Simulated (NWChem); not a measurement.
|  | SMILES | formula | geometry optimised at |
|---|---|---|---|
| A | [C-](->[Au][CH3])#[N+]C | C3H6AuN | PBE0/def2-SVP |
| B | C=[CH][Al]([NH2])[NH2] | C2H7AlN2 | PBE0/def2-SVP |
| C | [NH2][Hf]([NH2])([F])[F] | HfN2H4F2 | PBE0/def2-SVP |
| D | s1c(F)ccc1 | C4H3FS | B3LYP/6-31G* (spherical d) |

Q: Rank by dipole moment, lowest first, as NWChem gives it at PBE0/def2-SVP; def2 core potentials past Kr. Flexible species stand in one conformer each, which need not be the lowest.

A: B (0.86 D), D (1.51 D), C (2.76 D), A (7.37 D)
